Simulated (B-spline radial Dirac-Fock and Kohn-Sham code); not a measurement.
# Cm²⁺: non-radiative channels of the 3d5/2 vacancy

System: Cm²⁺, 1s2 2s2 2p6 3s2 3p6 3d10 4s2 4p6 4d10 4f14 5s2 5p6 5d10 5f8 6s2 6p6.

Input of the calculation (task.json; shells as n, l, electrons):

```json
{"items": [{
  "Z": 96,
  "q": 2,
  "cfg": [[1, 0, 2], [2, 0, 2], [2, 1, 6], [3, 0, 2], [3, 1, 6], [3, 2, 10], [4, 0, 2], [4, 1, 6], [4, 2, 10], [4, 3, 14], [5, 0, 2], [5, 1, 6], [5, 2, 10], [5, 3, 8], [6, 0, 2], [6, 1, 6]],
  "A": 247,
  "rrms": 5.8153,
  "do": ["binding", "quiet", "decay"],
  "holes": ["K", "L1", "L2", "L3", "M1", "M2", "M3", "M4", "M5", "N1", "N2", "N3", "N4", "N5", "N6", "N7"]
}]}
```

Launch: `python xray_run.py task.json out`

Level of theory: one-electron (LDA, Dirac) transition rates at Dirac-Fock energies; a radial finite-basis atomic code. Kinetic energies are configuration averages from the vacuum level; the two-hole energies are estimated from single-hole states.

| transition | kinetic energy (eV) | width (meV) | share (%) |
| --- | --- | --- | --- |
| M5-N1N5 | 1395.6 | 123 | 3.1 |
| M5-N2N5 | 1576.6 | 124 | 3.1 |
| M5-N1N7 | 1789.6 | 70.1 | 1.8 |
| M5-N3N5 | 1877.4 | 176 | 4.5 |
| M5-N2N7 | 1971.5 | 45.3 | 1.1 |
| M5-N4N5 | 2162.5 | 256 | 6.5 |
| M5-N5N5 | 2217.1 | 280 | 7.1 |
| M5-N4N7 | 2557.9 | 157 | 4.0 |
| M5-N5N6 | 2598.1 | 244 | 6.2 |
| M5-N5N7 | 2614.7 | 397 | 10.1 |
| M5-N5O1 | 2709.8 | 27.2 | 0.7 |
| M5-N5O2 | 2785.2 | 29.5 | 0.7 |
| M5-N5O3 | 2859.6 | 42.7 | 1.1 |
| M5-N4O5 | 2930.8 | 34.0 | 0.9 |
| M5-N5O4 | 2973.0 | 50.2 | 1.3 |
| M5-N5O5 | 2984.7 | 92.4 | 2.3 |
| M5-N6N7 | 2992.8 | 706 | 17.9 |
| M5-N7N7 | 3008.0 | 481 | 12.2 |
| M5-N6O5 | 3366.8 | 30.4 | 0.8 |
| M5-N7O4 | 3369.4 | 28.4 | 0.7 |
| M5-N7O5 | 3380.9 | 60.8 | 1.5 |
| M5-N6O7 | 3488.0 | 30.8 | 0.8 |
| M5-N7O6 | 3500.5 | 38.0 | 1.0 |
| M5-N7O7 | 3502.0 | 47.0 | 1.2 |

The listed channels hold 90 % of the non-radiative rate. Summed by principal shells, of 3.95 eV in all: MNN 81.0 %, MNO 17.2 %, MOO 1.0 %, MNP 0.7 %.
